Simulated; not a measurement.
Isoelectronic series with 79 electrons, each ion in its NIST ground configuration. Calculated with a radial shooting solver on a logarithmic mesh with Libxc functionals: non-relativistic Kohn-Sham, TPSS, spin-polarised, spherical densities, point nucleus; open shells are filled with parallel spins first (spin-orbit coupling, left out, can overturn this in heavy ions); meta-GGA in the generalised Kohn-Sham scheme. Total energies (hartree) and screening constants sigma, defined by e = -(Z - sigma)^2 / (2 n^2) hartree (* marks an orbital that is empty in some or all of the ions):

[
 {"ion": "Au", "configuration": "[Xe] 4f14 5d10 6s1", "E (hartree)": "-17868.8644", "6s down*": "75.966", "6s up": "75.629", "5d down": "75.189", "5d up": "75.139", "5p down": "68.990"},
 {"ion": "Tl2+", "configuration": "[Xe] 4f14 5d10 6s1", "E (hartree)": "-18964.4104", "6s down*": "73.530", "6s up": "73.345", "5d down": "72.995", "5d up": "72.963", "5p down": "68.293"},
 {"ion": "Bi4+", "configuration": "[Xe] 4f14 5d10 6s1", "E (hartree)": "-20095.7629", "6s down*": "72.174", "6s up": "72.027", "5d down": "71.678", "5d up": "71.653", "5p down": "67.585"},
 {"ion": "At6+", "configuration": "[Xe] 4f14 5d10 6s1", "E (hartree)": "-21262.7211", "6s down*": "71.196", "6s up": "71.068", "5d down": "70.718", "5d up": "70.695", "5p down": "66.958"},
 {"ion": "Fr8+", "configuration": "[Xe] 4f14 5d10 6s1", "E (hartree)": "-22465.1628", "6s down*": "70.428", "6s up": "70.313", "5d down": "69.963", "5d up": "69.942", "5p down": "66.413"},
 {"ion": "Ac10+", "configuration": "[Xe] 4f14 5d10 6s1", "E (hartree)": "-23703.0038", "6s down*": "69.797", "6s up": "69.691", "5d down": "69.343", "5d up": "69.324", "5p down": "65.936"},
 {"ion": "Pa12+", "configuration": "[Xe] 4f14 5d10 6s1", "E (hartree)": "-24976.1816", "6s down*": "69.263", "6s up": "69.163", "5d down": "68.821", "5d up": "68.803", "5p down": "65.516"},
 {"ion": "Np14+", "configuration": "[Xe] 4f14 5d10 6s1", "E (hartree)": "-26284.6481", "6s down*": "68.802", "6s up": "68.708", "5d down": "68.371", "5d up": "68.354", "5p down": "65.143"},
 {"ion": "Am16+", "configuration": "[Xe] 4f14 5d10 6s1", "E (hartree)": "-27628.3647", "6s down*": "68.398", "6s up": "68.308", "5d down": "67.978", "5d up": "67.962", "5p down": "64.810"},
 {"ion": "Bk18+", "configuration": "[Xe] 4f14 5d10 6s1", "E (hartree)": "-29007.3002", "6s down*": "68.039", "6s up": "67.953", "5d down": "67.630", "5d up": "67.615", "5p down": "64.510"}
]

Run times: 10 timed runs behind this took 0.3 to 0.32 s of wall time each (median 0.31 s), on one thread (processor not recorded).
